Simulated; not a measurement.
Values are calculated unless marked as measured or tabulated.
Q: These are the eigenvalues of the occupied orbitals of an atom or ion with whole-number occupations (hartree). Code: a radial shooting solver on a logarithmic mesh with Libxc functionals. Model: scalar-relativistic Kohn-Sham, PBE, spin-unpolarised, spherical densities, point nucleus.

| orbital | eigenvalue |
|---|---|
| 1s | -4624.614 |
| 2s | -880.7771 |
| 2p | -723.5626 |
| 3s | -229.6254 |
| 3p | -186.3579 |
| 3d | -150.8769 |
| 4s | -64.46893 |
| 4p | -50.35773 |
| 4d | -36.86828 |
| 4f | -22.81542 |
| 5s | -19.47478 |
| 5p | -14.99376 |
| 5d | -10.42270 |
| 6s | -7.55578 |
| 6p | -6.15804 |
| 5f | -6.05644 |

Which element is it, and in what charge state? The configuration may be excited.

A: Z = 95, americium, charge +11: Am11+ in [Hg] 5f2 6p2. The list shows which subshells hold electrons but not how many an open one holds; the 1s level, -4624.6 hartree, gives Z - s = 96.2 by -(Z - s)^2/2, which with screening and relativity narrows Z to a few neighbours, and the depths of the outer levels then fix element, charge and occupations together.

Time and hardware: the calculation behind this took 0.29 s of wall time on one thread (processor not recorded).
